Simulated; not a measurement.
The numbers below are computed, except where a source is named.
Valence configurations of the polonium ion Po3+. Level of theory: scalar-relativistic Kohn-Sham, PBE, spin-polarised, spherical densities, finite nucleus; open shells are filled with parallel spins first (spin-orbit coupling, left out, can overturn this in heavy ions); Fermi nuclear charge, rms radius 5.5628 fm (a radial shooting solver on a logarithmic mesh with Libxc functionals). Energies are relative to [Hg] 6p1; eigenvalues in eV for spin up.

\begin{tabular}{lrrrrrr}
valence & E (eV) & moment (Bohr magnetons) & e(4f) & e(5d) & e(6p) & e(6s) \\ \hline
[Hg] 6p1 & 0.000 & 1 & -202.42 & -62.179 & -30.427 & -44.004 \\
[Xe] 4f14 5d10 6s1 6p2 & 12.009 & 3 & -204.11 & -63.919 & -31.900 & -45.726 \\
[Xe] 4f14 5d9.5 6s2 6p1.5 & 16.060 & 2 & -205.96 & -64.972 & -31.590 & -45.565 \\
[Xe] 4f14 5d10 6p3 & 25.891 & 3 & -205.85 & -65.408 & -32.730 & - \\
[Xe] 4f14 5d9.5 6s1 6p2.5 & 27.934 & 4 & -207.60 & -66.642 & -32.955 & -47.182 \\
[Xe] 4f14 5d9 6s2 6p2 & 32.696 & 3 & -209.51 & -67.737 & -32.696 & -47.067 \\
[Xe] 4f13.5 5d10 6s1.5 6p2 & 94.476 & 3 & -214.39 & -66.771 & -32.420 & -46.579 \\
[Xe] 4f13 5d10 6s2 6p2 & 181.13 & 3 & -224.83 & -69.682 & -32.925 & -47.426 \\
[Xe] 4f12 5d10 6s2 6p3 & 381.02 & 5 & -247.83 & -77.324 & -35.276 & -50.716 \\
\end{tabular}

NIST lists [Hg] 6p1 as the ground configuration; this level of theory agrees among the configurations tried. The energies are those of spherical high-spin densities, not of single terms.

Cost: 9 timed runs behind this took 0.29 to 0.32 s of wall time each (median 0.31 s), on one thread (processor not recorded).
